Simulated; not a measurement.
PBE exchange is replaced step by step with exact exchange (0 % is PBE, 25 % PBE0; no dispersion term), basis def2-SVP. System: RuCO tetraethynylporphyrin (C29H12N4ORu). The state is a singlet with charge 0. Geometry: PBE-D4/def2-SVP, each spin state at its own.

Geometry of the singlet:

| atom | x (Å) | y (Å) | z (Å) |
| --- | --- | --- | --- |
| C1 | 5.4995 | 1.5619 | -2.2019 |
| C2 | 4.3942 | 1.2515 | -1.7707 |
| C3 | 3.1061 | 0.8901 | -1.2703 |
| C4 | 2.7163 | -0.4659 | -1.3912 |
| C5 | 3.5234 | -1.4955 | -2.0029 |
| C6 | 2.8015 | -2.6597 | -1.9340 |
| C7 | 1.5540 | -2.3403 | -1.2801 |
| N8 | 1.5159 | -0.9970 | -0.9621 |
| C9 | 0.5229 | -3.2763 | -1.0229 |
| C10 | 0.7481 | -4.6293 | -1.4214 |
| C11 | 0.9412 | -5.7908 | -1.7646 |
| C12 | -0.7205 | -2.9728 | -0.4170 |
| C13 | -1.7765 | -3.9329 | -0.1964 |
| C14 | -2.8095 | -3.2571 | 0.4015 |
| C15 | -2.3838 | -1.8845 | 0.5452 |
| N16 | -1.1103 | -1.7274 | 0.0347 |
| C17 | -3.1746 | -0.8569 | 1.1143 |
| C18 | -4.4708 | -1.2145 | 1.5960 |
| C19 | -5.5841 | -1.5215 | 2.0087 |
| C20 | -2.7884 | 0.5008 | 1.2268 |
| C21 | -3.6241 | 1.5443 | 1.7732 |
| C22 | -2.9033 | 2.7089 | 1.7017 |
| C23 | -1.6277 | 2.3760 | 1.1120 |
| N24 | -1.5773 | 1.0267 | 0.8221 |
| C25 | -0.5941 | 3.3108 | 0.8606 |
| C26 | -0.8291 | 4.6686 | 1.2364 |
| C27 | -1.0315 | 5.8347 | 1.5579 |
| C28 | 0.6472 | 3.0083 | 0.2500 |
| C29 | 1.6757 | 3.9817 | -0.0336 |
| C30 | 2.7097 | 3.3053 | -0.6290 |
| C31 | 2.3120 | 1.9192 | -0.7087 |
| N32 | 1.0490 | 1.7570 | -0.1742 |
| H33 | 6.4745 | 1.8352 | -2.5805 |
| H34 | 4.5155 | -1.3301 | -2.4353 |
| H35 | 3.0731 | -3.6559 | -2.2978 |
| H36 | 1.1122 | -6.8147 | -2.0662 |
| H37 | -1.7222 | -4.9895 | -0.4779 |
| H38 | -3.7858 | -3.6393 | 0.7165 |
| H39 | -6.5650 | -1.7924 | 2.3735 |
| H40 | -4.6393 | 1.3900 | 2.1530 |
| H41 | -3.1992 | 3.7168 | 2.0102 |
| H42 | -1.2095 | 6.8622 | 1.8426 |
| H43 | 1.5976 | 5.0499 | 0.1935 |
| H44 | 3.6634 | 3.6985 | -0.9959 |
| Ru45 | 0.0382 | -0.0184 | 0.0872 |
| C46 | 0.7369 | -0.3561 | 1.6815 |
| O47 | 1.1986 | -0.5795 | 2.7355 |

In the def2 sets Ru takes a core potential; there is no spin–orbit coupling. Single mean-field runs in def2-SVP are fitted with def2-universal-jkfit. The restricted singlet is unstable towards broken spin symmetry in Hartree–Fock (as tested in another run); at PBE-D4/def2-SVP, PBE with 5 % exact exchange/def2-SVP, PBE with 10 % exact exchange/def2-SVP, PBE with 15 % exact exchange/def2-SVP and others this wasn't settled. At PBE-D4/def2-SVP the gap within one spin of the charge 0 triplet nearly closes, so an electron or hole may be smeared out by delocalisation error. At PBE with 50 % exact exchange/def2-SVP the charge 0 triplet is spin-contaminated (final ⟨S²⟩ up to 2.16, 2.00 for a pure state).

| exact exchange (%) | HOMO (eV) | LUMO (eV) | gap (eV) | triplet − singlet (kJ/mol) |
| --- | --- | --- | --- | --- |
| 0 | -5.17 | -3.42 | 1.75 | 148.7 |
| 5 | -5.32 | -3.33 | 1.99 | 152.8 |
| 10 | -5.46 | -3.24 | 2.21 | 156.0 |
| 15 | -5.59 | -3.16 | 2.44 | 158.4 |
| 25 | -5.87 | -2.98 | 2.89 | 161.0 |
| 50 | -6.58 | -2.53 | 4.04 | 156.7 |

**Question.** Estimate the row for 35 %.

**Answer.** 
```
exact exchange (%)  HOMO (eV)  LUMO (eV)  gap (eV)  triplet − singlet (kJ/mol)
                35      -6.15      -2.80      3.35                       161.1
```

Cost: 14 timed runs behind this (inputs of 47 atoms) needed 8.5 to 24 s of wall time each (median 15 s), on one NVIDIA H100 GPU, with 2 threads of AMD EPYC 7R13. Launch command: `dft run in.yaml --threads 2 --pin off --events-out ev --progress --plain --max-ram 32768MiB --backend cuda --devices 0, --max-vram 18GiB`. The hosts and some GPUs were shared, and the program was a development build.
